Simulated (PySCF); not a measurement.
disiloxane (H6OSi2), SMILES [SiH3]O[SiH3]. Heavy atoms are numbered as in [SiH3:1][O:2][SiH3:3]. Hydrogens are named by the atom that carries them.

Coordinates come from a B3LYP-D3(BJ)/def2-SVP optimisation.

All values below come from M06-2X/def2-TZVPD (PySCF).

ESP charges are fitted to the potential on shells at 1.4 to 2.0 van der Waals radii. Atomic charges (e), one atom of each kind:

```json
[
 {"atom": "Si1 (SiH3)", "ESP fit": "0.33", "IAO": "0.92", "meta-Löwdin": "0.79"},
 {"atom": "O2", "ESP fit": "-0.29", "IAO": "-0.91", "meta-Löwdin": "-0.85"},
 {"atom": "H on Si1", "ESP fit": "-0.06", "IAO": "-0.15", "meta-Löwdin": "-0.11"}
]
```
